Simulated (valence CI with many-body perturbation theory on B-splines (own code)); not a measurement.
## Rg LXII: calculated level list

Level of theory: relativistic CI+MBPT: four valence electrons over a frozen Dirac-Fock core [Kr] 4d10, a basis of 7 s, 7 p, 7 d, 7 f, 4 g, 2 h functions for each j, with the one-electron correlation potential Σ1, the two-electron term Σ2, the three-electron term Σ3, Breit, model QED; selected CI, second order for the rest, scaled by the run's own slope (own B-spline code, finite nucleus).

The last digits are not significant, and no measured levels were compared; by estimate large intervals hold to a few tenths of a per cent, small ones and those within an open d or f shell to about a per cent. The list stops below the first excitations out of the core. The start configuration was taken from a lighter ion of the sequence.

Levels 91 to 107 of 107, with energies above the lowest level, (4f5/2^4) J=4. "Leading %" is the weight of the configuration and term that name the level; weights of strongly mixed levels are sums over their largest components and can fall short. In the jj column 3d3/2^4 stands for four electrons in 3d with j = 3/2. Lifetimes count E1, E2, E3, M1 and M2 decay at the calculated energies, and are blank where another channel may lead or the interval is too uncertain; long ones can be off by a factor of two.

```csv
No.,Configuration,Term,J,E (cm⁻¹),Leading %,Second component,Lifetime,Leading jj
91,4f4,1F,3,1200800,50,21 % 4f4 3D,1.15 μs,4f5/2 4f7/2^3 (97 %)
92,4f4,3G,5,1202800,43,28 % 4f4 3H,933 ns,4f5/2 4f7/2^3 (97 %)
93,4f4,1G,4,1276600,55,25 % 4f4 3F,1.00 μs,4f5/2 4f7/2^3 (86 %)
94,4f4,3F,3,1287000,66,17 % 4f4 3D,943 ns,4f5/2 4f7/2^3 (99 %)
95,4f4,1I,6,1290200,60,22 % 4f4 3H,895 ns,4f5/2 4f7/2^3 (98 %)
96,4f4,3H,5,1309000,50,43 % 4f4 1H,1.09 μs,4f5/2 4f7/2^3 (95 %)
97,4f4,3P,1,1323500,82,16 % 4f4 3D,809 ns,4f5/2 4f7/2^3 (99 %)
98,4f4,1S,0,1340100,76,20 % 4f4 3P,1.26 μs,4f5/2 4f7/2^3 (63 %)
99,4f4,3K,8,1340400,48,24 % 4f4 5I,521 ns,4f7/2^4 (98 %)
100,4f4,1D,2,1343200,59,24 % 4f4 3P,968 ns,4f5/2 4f7/2^3 (72 %)
101,4f4,3G,5,1413600,37,23 % 4f4 3H,514 ns,4f7/2^4 (93 %)
102,4f4,1D,2,1415900,28,26 % 4f4 3D,512 ns,4f7/2^4 (93 %)
103,4f4,3H,6,1484300,50,18 % 4f4 1I,450 ns,4f7/2^4 (95 %)
104,4f4,3F,4,1494500,41,24 % 4f4 1G,454 ns,4f7/2^4 (96 %)
105,4f4,1G,4,1506700,28,28 % 4f4 3F,486 ns,4f7/2^4 (91 %)
106,4f4,1D,2,1580600,35,23 % 4f4 3D,443 ns,4f7/2^4 (89 %)
107,4f4,3P,0,1718100,52,44 % 4f4 1S,359 ns,4f7/2^4 (89 %)
```

Where two levels of one J and parity lie close, their mixing, g and order are uncertain.

Cost: the run behind this took 1.9 min of wall time on one thread of Intel Xeon at 2.3 GHz. The host was shared, so the time is rough.
